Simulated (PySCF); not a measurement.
C₅H₁₃PSi.
SMILES with atom numbers: `[CH3:1][CH2:2][C@@H:3]1[CH2:4][CH2:5][Si@H:6]1[PH2:7]`

Structure used (GFN2-xTB), in Å, numbered top down from 1:
```
atom  x, y, z in Å
C1    -2.2924   -0.8275   -1.0898
C2    -0.8324   -1.1081   -0.7470
C3    -0.2535   -0.0600    0.1923
C4    -0.0802    1.3492   -0.4098
C5     1.2986    1.7261    0.1582
Si6    1.6272   -0.0992    0.6318
P7     2.3929   -0.5110    2.7023
H8    -2.6780   -1.5826   -1.7717
H9    -2.3927    0.1463   -1.5633
H10   -2.9034   -0.8346   -0.1894
H11   -0.2433   -1.1318   -1.6664
H12   -0.7556   -2.0934   -0.2806
H13   -0.8833   -0.0115    1.0855
H14   -0.8715    2.0474   -0.1388
H15   -0.0358    1.2868   -1.4965
H16    1.2175    2.3939    1.0141
H17    1.9591    2.1995   -0.5625
H18    2.4514   -0.8551   -0.3232
H19    2.0532   -1.8510    2.6699
H20    1.2171   -0.1727    3.3481
```

Definitions: NICS(0) = −σiso at the ring centroid; NICS(1) = −σiso and NICS(1)zz = −σzz at ±1 Å along the ring normal z. Level: GIAO PBE0/pcSseg-1 (PySCF, non-relativistic, gas phase) on the GFN2-xTB geometry, one conformer.

Ring bond lengths (Å), with Mayer bond orders in brackets: C3–C4 1.542 (0.97), C4–C5 1.538 (1.01), C5–Si6 1.914 (0.94), Si6–C3 1.932 (0.88).

Give the NICS values of each ring in ppm.

```
        ring                                              type  NICS(0)  NICS(1), two faces  NICS(1)zz, two faces  rms pucker (Å)  centre to ring atoms, mean (Å)
C3–C4–C5–Si6  4-membered ring with Si; formal bonds all single     -0.3         -0.8 / -1.1             4.7 / 5.3            0.10                            1.22
```

What can be read from them?

- C3–C4–C5–Si6: mean NICS(1)zz 5.0 ppm, deshielded. C3, C4, C5, Si6 have four or more neighbours, so the value isn't read as a sign of a π ring current.

What is the mean of the two in-plane components of NICS at the first NICS(1) probe listed for ring C3–C4–C5–Si6, 1 Å off the ring?

The isotropic value is a third of the trace: (3 × -0.8 − (4.7))/2 = -3.6 ppm.

List the ring angles and the Hirshfeld charges of the ring atoms.

- C3–C4–C5–Si6: C3 89.9° (-0.108 e), C4 100.4° (-0.073 e), C5 90.7° (-0.166 e), Si6 75.9° (+0.306 e); sum 356.9° against 360° for a flat convex ring.

Time: 1.7 min wall, 87 s CPU; peak memory 0.89 GiB. Hardware: one thread of an Intel Xeon at 2.50 GHz, shared host with 64 logical CPUs at a one-minute load of 62. This is the whole shielding run at PBE0/pcSseg-1, SCF included.
